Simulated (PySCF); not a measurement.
How methods differ on the excitation energy of Bk

Bk [Rn] 5f9 7s2 (high-spin determinant) → Bk [Rn] 5f8 7s2 7p1 (high-spin determinant), as a difference of total energies. Computed with PySCF 2.14 in cc-pVDZ-X2C, with the spin-free X2C one-electron Hamiltonian (Gaussian nucleus). Correlated levels: valence: [Xe] 4f14 5d10 frozen; valence and next inner shell: [Kr] 4d10 4f14 frozen. The calculations carry no spin-orbit coupling.

```csv
method,excitation energy (eV)
UHF,-0.156
LDA,3.619
PBE,3.436
PBE0,2.744
r2SCAN,3.060
MP2 (valence),2.492
SCS-MP2 (valence),2.444
MP2 (valence and next inner shell),2.509
SCS-MP2 (valence and next inner shell),2.352
```

Q: How much does correlation contribute at MP2 (valence and next inner shell)?

A: 2.509 − (-0.156) = 2.665 eV, measured against UHF.

A first-order spin-orbit estimate (lowest level to lowest level, LS coupling) adds 0.628 eV.

The basis was made for the ground configuration and has no added diffuse functions, so the excitation energy can come out too high.

One determinant can mix LS terms or lose the atom's symmetry, so its energy needn't be that of a pure term.
